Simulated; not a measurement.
Reactions of C2H5BClN (`CC(=N)BCl`).

Program: an electronic-structure code. Geometries: PBE0-D4/def2-TZVP. ΔE: electronic, gas phase. CCSD(T)/CBS is the MP2 limit (def2-TZVPP, def2-QZVPP) plus CCSD(T) − MP2 in def2-TZVPP, frozen cores. This one scheme is used for every species. For Se outer-core shells are correlated without core-valence functions, which leaves a few kJ/mol of doubt a bond. Scalar relativity is left out up to krypton. One conformer a species, not always the lowest.

Order these by ΔE at CCSD(T)/CBS, lowest first. (An estimate is asked.)
A. `CC(=N)BCl` + NH₃ → `CC(=N)N` + `BCl`
B. `CC(=N)BCl` + `O[SiH2][SiH3]` → `[SiH3][SiH2]OBCl` + `CC=N`
C. `CC(=N)BCl` + H₂Se → `ClB[SeH]` + `CC=N`
D. `CC(=N)BCl` + `OCC(F)(F)F` → `FC(F)(F)COBCl` + `CC=N`

B (-1.41 eV), D (-1.33 eV), C (-0.75 eV), A (+0.18 eV).

Largest T1 diagnostic: 0.013, for `[SiH3][SiH2]OBCl`.

Wall times of runs on species here: CCSD(T)/def2-TZVPP single point (11 runs), 1.1 s to 2.6 min each. They ran on 2 to 4 threads of various AMD EPYC, Arm Neoverse and Intel Xeon processors (where recorded), plus one NVIDIA H100 GPU for 2 of the runs. Some shared hosts and GPUs; development build.
